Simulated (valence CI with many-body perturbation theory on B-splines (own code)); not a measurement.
**Energy levels of At80+**

Calculated by relativistic CI+MBPT: three valence electrons over a frozen Dirac-Fock core [He], radial functions for each j: 11 s, 11 p, 9 d, 7 f, 5 g, 2 h, 1 i, with the one-electron correlation potential Σ1 (screened to all orders), the two-electron term Σ2, the three-electron term Σ3, Breit, model QED; selected single and double excitations, second order for the rest (own B-spline code, finite nucleus).

The last digits are not significant, and no measured levels were compared; by estimate large intervals hold to a few tenths of a per cent, small ones and those within an open d or f shell to about a per cent.

Levels 91 to 103 of 103, with energies above the lowest level, (2s^2 2p1/2) J=1/2. "Leading %" is the weight of the configuration and term that name the level; weights of strongly mixed levels are sums over their largest components and can fall short. In the jj column 3d3/2^4 stands for four electrons in 3d with j = 3/2.

| No. | Configuration | Term | J | E (eV) | Leading % | g | Second component | Leading jj |
| --- | --- | --- | --- | --- | --- | --- | --- | --- |
| 91 | 2p²3p | ²P° | 1/2 | 19202 | 86 | 0.599 | 8 % 2p²3p ⁴D° | 2p1/2 2p3/2 3p3/2 (99 %) |
| 92 | 2p²3d | ²G | 7/2 | 19206 | 57 | 0.980 | 25 % 2p²3d ²F | 2p1/2 2p3/2 3d3/2 (100 %) |
| 93 | 2p²3d | ²D | 5/2 | 19225 | 38 | 1.102 | 31 % 2p²3d ²F | 2p1/2 2p3/2 3d3/2 (100 %) |
| 94 | 2p²3d | ²D | 3/2 | 19231 | 47 | 1.088 | 18 % 2p²3d ²P | 2p1/2 2p3/2 3d3/2 (100 %) |
| 95 | 2p²3d | ²P | 1/2 | 19244 | 40 | 1.542 | 31 % 2p²3d ⁴P | 2p1/2 2p3/2 3d3/2 (100 %) |
| 96 | 2p²3d | ⁴D | 7/2 | 19393 | 47 | 1.286 | 39 % 2p²3d ⁴F | 2p1/2 2p3/2 3d5/2 (100 %) |
| 97 | 2p²3d | ²G | 9/2 | 19410 | 66 | 1.152 | 34 % 2p²3d ⁴F | 2p1/2 2p3/2 3d5/2 (100 %) |
| 98 | 2p²3d | ²P | 3/2 | 19414 | 42 | 1.301 | 24 % 2p²3d ⁴P | 2p1/2 2p3/2 3d5/2 (100 %) |
| 99 | 2p²3d | ²F | 5/2 | 19416 | 44 | 1.111 | 18 % 2p²3d ⁴D | 2p1/2 2p3/2 3d5/2 (100 %) |
| 100 | 2p²3d | ²D | 5/2 | 19435 | 54 | 1.255 | 32 % 2p²3d ⁴P | 2p1/2 2p3/2 3d5/2 (100 %) |
| 101 | 2p²3d | ²F | 7/2 | 19442 | 71 | 1.117 | 13 % 2p²3d ⁴F | 2p1/2 2p3/2 3d5/2 (100 %) |
| 102 | 2p²3d | ²D | 3/2 | 19454 | 58 | 0.950 | 29 % 2p²3d ²P | 2p1/2 2p3/2 3d5/2 (100 %) |
| 103 | 2p²3d | ²P | 1/2 | 19460 | 56 | 1.245 | 38 % 2p²3d ²S | 2p1/2 2p3/2 3d5/2 (100 %) |

Timing: the calculation behind this took 84 s of wall time on one thread of AMD EPYC 9R45 (Zen 5). The host was shared with other jobs.
